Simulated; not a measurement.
Reaction (substitution at a C–C bond): `Cc1ncc[nH]1` + `[OH][GaH2]` → `C[O][GaH2]` + `c1c[nH]cn1`

Computed with an electronic-structure code on PBE0-D4/def2-TZVP structures; ΔE is electronic, products minus reactants. CBS: MP2 limit from def2 TZ/QZ plus the TZ coupled-cluster correction, frozen cores. This one scheme is used for every species. DFT in def2-TZVPP. For Ga outer-core shells are correlated without core-valence functions, which leaves a few kJ/mol of doubt a bond. Scalar relativity is left out up to krypton.

```json
{"species": "`Cc1ncc[nH]1`", "BHLYP energy (Eh)": "-265.47836"}
{"species": "`[OH][GaH2]`", "BHLYP energy (Eh)": "-2001.86344"}
{"species": "`C[O][GaH2]`", "BHLYP energy (Eh)": "-2041.14554"}
{"species": "`c1c[nH]cn1`", "BHLYP energy (Eh)": "-226.16819"}
```

(1) Work out ΔE.

Largest T1 diagnostic among the species: 0.015.

Results:

(1) ΔE = (-2041.14554) + (-226.16819) − (-265.47836) − (-2001.86344) = 0.02807 Eh = +73.7 kJ/mol. CCSD(T)/CBS gives +80.2 kJ/mol.

Leaving LDA and LC-ωPBE aside and taking each functional with its dispersion term where it has one, the values, not all of them listed here, spread over 11.7 kJ/mol, from BLYP-D4 to PBE-QIDH. LDA lies +4.9 kJ/mol from PBE without D4. From PBE to PBE0 (25 % exact exchange), in def2-TZVPP and without D4, ΔE moves by +3.4 kJ/mol. At CCSD(T), def2-SVP lies −9.4 kJ/mol from the extrapolated value and def2-TZVPP −2.5 kJ/mol.

Wall times of runs on species here (5 to 12 atoms): BLYP-D4/def2-TZVPP single point (4 runs), 1.5 to 3.3 s each; PBE0-D4/def2-TZVP vibrational analysis (4 runs), 75 s to 3.1 min each. They ran on 2 to 4 threads of Arm Neoverse V1 or Intel Xeon Platinum 8259CL (where recorded). Some hosts were shared, so the times are rough. The program was a development build.
